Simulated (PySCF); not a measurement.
Isomers of C11H10.

All values: PBE0/pcSseg-1 (PySCF) at GFN2-xTB geometries, gas phase, one conformer each.

(1) Rank by the lowest IAO charge on any atom, highest value first.
A. `[CH:1]1=[CH:2][CH2:3][c:4]2[cH:5][cH:6][cH:7][cH:8][c:9]2[CH:10]=[CH:11]1` with C1–C2–C3–C4 69°, C2–C3–C4–C5 111°, C8–C9–C10–C11 -142°, C2–C1–C11–C10 -35° (benzocycloheptatriene)
B. `C1=C[C@H]2C[C@@H]1c1ccccc12`
C. `[CH:1]#[C:2][C:3]1=[C:4]([CH:5]=[CH2:6])[C@@H:7]2[CH:8]=[CH:9][C@H:10]1[CH2:11]2` with C3–C4–C5–C6 -177°
D. `C=C1C=Cc2ccc(C)cc21`

(2) Rank by HOMO energy, highest first.
A. `c1ccc2c(C)ccc-2cc1` (1-methylazulene)
B. `[CH:1]1=[CH:2][CH2:3][C:4]([c:5]2[cH:6][cH:7][cH:8][cH:9][cH:10]2)=[CH:11]1` with C3–C4–C5–C6 180°
C. `[CH2:1]=[C:2]([C:3]#[C:4][CH3:5])[c:6]1[cH:7][cH:8][cH:9][cH:10][cH:11]1` with C1–C2–C6–C7 -148°
D. `[CH:1]#[C:2][C:3]1=[C:4]([CH:5]=[CH2:6])[C@@H:7]2[CH:8]=[CH:9][C@H:10]1[CH2:11]2` with C3–C4–C5–C6 -177°
E. `C=C1C=Cc2ccc(C)cc21`
F. `[CH:1]#[C:2][c:3]1[cH:4][cH:5][cH:6][cH:7][c:8]1[C:9](=[CH2:10])[CH3:11]` with C7–C8–C9–C10 -61°

(3) Rank by HOMO–LUMO gap, lowest first.
A. 1-methylazulene, `Cc1ccc2cccccc1-2`
B. `[CH:1]#[C:2][c:3]1[cH:4][cH:5][cH:6][c:7]([CH2:8][CH:9]=[CH2:10])[cH:11]1` with C6–C7–C8–C9 -80°, C7–C8–C9–C10 121°
C. `C=C1C=Cc2ccc(C)cc21`
D. `CC#Cc1ccc2c(c1)CC2`
E. `C1=CC=C2C(=C1)[C@@H]1C=C[C@H]2C1`
F. `[CH2:1]=[C:2]([C:3]#[C:4][CH3:5])[c:6]1[cH:7][cH:8][cH:9][cH:10][cH:11]1` with C1–C2–C6–C7 -148°

## Answers

(1) B (-0.234 e), A (-0.272 e), C (-0.314 e), D (-0.424 e).

(2) A (-5.52 eV), B (-5.84 eV), D (-5.98 eV), E (-6.15 eV), C (-6.47 eV), F (-6.82 eV).

(3) A (3.49 eV), C (4.39 eV), F (5.35 eV), D (5.66 eV), B (5.82 eV), E (6.01 eV).

All values together:

```csv
SMILES,μ (D),HOMO (eV),LUMO (eV),lowest IAO charge (e),highest IAO charge (e),lowest Hirshfeld charge (e),highest Hirshfeld charge (e)
CC#Cc1ccc2c(c1)CC2,0.29,-6.27,-0.61,-0.434 (C),+0.171 (H),-0.098 (C),+0.059 (H)
C#Cc1ccccc1C(=C)C,0.49,-6.82,-1.09,-0.422 (C),+0.203 (H),-0.121 (C),+0.093 (H)
C=C(C#CC)c1ccccc1,0.80,-6.47,-1.12,-0.435 (C),+0.173 (H),-0.096 (C),+0.062 (H)
C1=CCc2ccccc2C=C1,0.24,-6.37,-1.09,-0.272 (C),+0.153 (H),-0.074 (C),+0.050 (H)
C=C1C=Cc2ccc(C)cc21,0.53,-6.15,-1.76,-0.424 (C),+0.158 (H),-0.117 (C),+0.055 (H)
Cc1ccc2ccccc2c1,0.53,-6.26,-1.08,-0.425 (C),+0.153 (H),-0.116 (C),+0.050 (H)
C1=C[C@H]2C[C@@H]1c1ccccc12,0.59,-6.42,-0.40,-0.234 (C),+0.155 (H),-0.065 (C),+0.051 (H)
C#CC1=C(C=C)[C@@H]2C=C[C@H]1C2,0.71,-5.98,-1.54,-0.314 (C),+0.203 (H),-0.112 (C),+0.090 (H)
Cc1ccc2cccccc1-2,0.81,-5.52,-2.03,-0.430 (C),+0.157 (H),-0.119 (C),+0.055 (H)
C1=CCC(c2ccccc2)=C1,0.42,-5.84,-1.32,-0.283 (C),+0.170 (H),-0.072 (C),+0.056 (H)
C#CC1=CCC=C[C@@H]1C#CC,1.08,-6.72,-0.60,-0.435 (C),+0.202 (H),-0.114 (C),+0.090 (H)
C#Cc1cccc(CC=C)c1,0.73,-6.83,-1.01,-0.326 (C),+0.203 (H),-0.112 (C),+0.091 (H)
```

Conformers: `[CH:1]#[C:2][c:3]1[cH:4][cH:5][cH:6][cH:7][c:8]1[C:9](=[CH2:10])[CH3:11]` with C7–C8–C9–C10 -61°; `[CH2:1]=[C:2]([C:3]#[C:4][CH3:5])[c:6]1[cH:7][cH:8][cH:9][cH:10][cH:11]1` with C1–C2–C6–C7 -148°; `[CH:1]1=[CH:2][CH2:3][c:4]2[cH:5][cH:6][cH:7][cH:8][c:9]2[CH:10]=[CH:11]1` with C1–C2–C3–C4 69°, C2–C3–C4–C5 111°, C8–C9–C10–C11 -142°, C2–C1–C11–C10 -35°; `[CH:1]#[C:2][C:3]1=[C:4]([CH:5]=[CH2:6])[C@@H:7]2[CH:8]=[CH:9][C@H:10]1[CH2:11]2` with C3–C4–C5–C6 -177°; `[CH:1]1=[CH:2][CH2:3][C:4]([c:5]2[cH:6][cH:7][cH:8][cH:9][cH:10]2)=[CH:11]1` with C3–C4–C5–C6 180°; `[CH:1]#[C:2][C:3]1=[CH:4][CH2:5][CH:6]=[CH:7][C@@H:8]1[C:9]#[C:10][CH3:11]` with C3–C4–C5–C6 -17°, C4–C5–C6–C7 17°, C6–C7–C8–C9 100°, C2–C3–C8–C7 -160°; `[CH:1]#[C:2][c:3]1[cH:4][cH:5][cH:6][c:7]([CH2:8][CH:9]=[CH2:10])[cH:11]1` with C6–C7–C8–C9 -80°, C7–C8–C9–C10 121°.

Cost: 12 timed runs behind this (PBE0/pcSseg-1 NMR shielding; inputs of 21 atoms) took 36 s to 4 min of wall time each (median 54 s), on one thread of various Arm Neoverse and Intel Xeon processors (where recorded). Some hosts were shared, so the times are rough.
